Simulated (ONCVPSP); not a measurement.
Pseudopotentials across the periodic table

Generated with ld1.x 7.5 (TM, RRKJ, ultrasoft, PAW), atompaw 4.2 or ONCVPSP 4.0.1. The cutoff is in Ry: for ld1.x and atompaw files where the sum of valence levels is converged to 10 mRy in a Bessel basis, for ONCV files where the hardest occupied wave has 1 mHa per electron of residual kinetic energy. The error is the largest all-electron minus pseudo excitation energy over each file’s own four to seven test configurations (ionisations up to +4, promotions, holes and added fractions of an electron), all of which were solved. The labels leave out finer settings (local radius, basis sizes, second energies), which also bear on the numbers. Spin-polarised tests are not counted. The rows are a selection from randomly drawn settings: files with unsolved tests, undetermined cutoffs or missed reference levels are left out.

A true bound ghost makes a file unfit for plane-wave use even where its test errors are small: the radial tests pick states by their node count and pass the ghost by.

| element | potential | cutoff (Ry) | largest error (meV) | bound ghosts |
| --- | --- | --- | --- | --- |
| Si | ONCV, PBE, scalar-relativistic, rc 1.40/2.00 (sp), local smoothed, core correction yes, reference 3s2 3p2, qcut 3.8/4.5, projectors 3/2 | 15 | +62 | s |
| Ru | ONCV, PBEsol, scalar-relativistic, rc 2.00/1.05/1.95 (spd), local smoothed, core correction no, reference 4s2 4p6 4d7 5s1, qcut 5.7/8.1/9.2, projectors 3/2/2 | 106 | -3.4 | none |
| Ag | ONCV, PBEsol, fully relativistic, rc 1.45/0.90/1.80 (spd), local smoothed, core correction yes, reference 4s2 4p6 4d10, qcut 7/10.4/7.6, projectors 2/2/2 | 101 | +51 | none |
| Ta | ONCV, PBEsol, scalar-relativistic, rc 2.15/2.30/2.35/0.90 (spdf), local smoothed, core correction yes, reference 4f14 5s2 5p6 5d3 6s1.5 6p0.5, qcut 6/7.2/7.5/20, projectors 2/2/3/2 | 327 | -12 | s |
| Os | ONCV, PBE, scalar-relativistic, rc 1.80/1.60/2.35 (spd), local smoothed, core correction no, reference 5s2 5p6 5d6 6s2, qcut 8.3/10.6/5.5, projectors 2/2/2 | 74 | -11 | none |
| Pa | ONCV, revPBE, scalar-relativistic, rc 2.75/2.40/3.45/2.10 (spdf), local smoothed, core correction yes, reference 5f1.5 6s2 6p6 6d1.5 7s2, qcut 3.4/6.9/4.8/7.9, projectors 3/1/3/2 | 50 | +97 | none |

(1) Fill in the row for Nd: ONCV, PBE, scalar-relativistic, rc 2.50/1.65/1.65 (spd), local d, core correction yes, reference 5s2 5p6 5d1 6s2, qcut 4.4/5/5.4, projectors 2/2/0.

(2) Fill in the row for Si: ONCV, PW91, scalar-relativistic, rc 1.80/2.35 (sp), local smoothed, core correction yes, reference 3s2 3p2, qcut 4.5/3.7, projectors 3/2.

Results:

(1) cutoff 49 Ry, largest error -98 meV, bound ghosts: none.

(2) cutoff 15 Ry, largest error +58 meV, bound ghosts: none.

Timing: 8 timed runs behind this took 2.1 to 7.7 s of wall time each (median 4.7 s), on one thread (processor not recorded).
